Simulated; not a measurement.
Values are calculated unless marked as measured or tabulated.
Ionisation of Md2+, [Rn] 5f13, to Md3+, [Rn] 5f12, under several functionals. Scalar-relativistic Kohn-Sham, spin-polarised, spherical densities, finite nucleus; open shells are filled with parallel spins first (spin-orbit coupling, left out, can overturn this in heavy ions); a radial shooting solver on a logarithmic mesh with Libxc functionals.

| functional | E(Md2+) (hartree) | Exc (hartree) | IE (eV) | -e(HOMO) (eV) | <r> HOMO (bohr) | IE error (eV) |
|---|---|---|---|---|---|---|
| OLYP | -35618.7414 | -572.0274 | 27.744 | 20.223 | 1.075 | +3.444 |
| exchange-only LDA | -35579.8016 | -532.7812 | 26.061 | 18.674 | 1.085 | +1.761 |
| r2SCAN | -35612.0112 | -560.7202 | 27.346 | 19.893 | 1.077 | +3.046 |
| BP86 | -35610.9075 | -563.7623 | 27.603 | 20.128 | 1.079 | +3.303 |
| TASK exchange with Perdew-Wang LDA correlation | -35609.8358 | -556.5187 | 26.969 | 19.422 | 1.067 | +2.669 |
| SOGGA | -35598.7177 | -551.6912 | 27.438 | 19.963 | 1.079 | +3.138 |
| PBEsol | -35599.5168 | -552.4942 | 27.544 | 20.068 | 1.079 | +3.244 |

NIST Atomic Spectra Database: 24.3 eV (semi-empirical). Closest: exchange-only LDA. The Delta-SCF values span 1.68 eV, the total energies 38.94 hartree. The highest occupied level is 5f. Open shells are spherical and high-spin; term and fine-structure splittings are not resolved. Spin-orbit splitting is averaged out at the scalar-relativistic level.

Timing: 14 timed runs behind this took 0.32 to 0.35 s of wall time each (median 0.33 s), on one thread (processor not recorded).
